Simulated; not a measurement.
Ti, 22 electrons, occupied as [Ar] 3d2 4s1 5s1 (not the ground configuration).

All-electron calculation, non-relativistic Kohn-Sham, Tao-Mo meta-GGA, spin-unpolarised, spherical densities, point nucleus; meta-GGA in the generalised Kohn-Sham scheme. Program: a radial shooting solver on a logarithmic mesh with Libxc functionals.

Energy parts (eV):
| part | energy |
|---|---|
| total | -23099.719 |
| kinetic | 23080.373 |
| electron-nucleus | -54628.550 |
| Hartree | 9579.358 |
| exchange-correlation | -1130.901 |

Orbitals (lengths in bohr, moments of r in powers of bohr; r(max) is where P^2 peaks):
| orbital | occ. | eigenvalue (eV) | r(max) |
|---|---|---|---|
| 1s | 2 | -4851.422 | 0.04611 |
| 2s | 2 | -537.6034 | 0.2705 |
| 2p | 6 | -447.7580 | 0.2206 |
| 3s | 2 | -66.6531 | 0.8753 |
| 3p | 6 | -42.9751 | 0.9044 |
| 3d | 2 | -7.8538 | 0.9683 |
| 4s | 1 | -6.9049 | 2.815 |
| 4p | 0 | -3.4424 | 3.376 |
| 4d | 0 | -0.6237 | 8.316 |
| 5s | 1 | -1.3828 | 8.370 |

The highest occupied level is 5s at -1.383 eV. The configuration is held as typed, so some empty levels lie below it. The density falls to 0.001 e/bohr^3 at r = 4.23 bohr.

Run time: the run behind this took 0.1 s on one thread (processor not recorded).
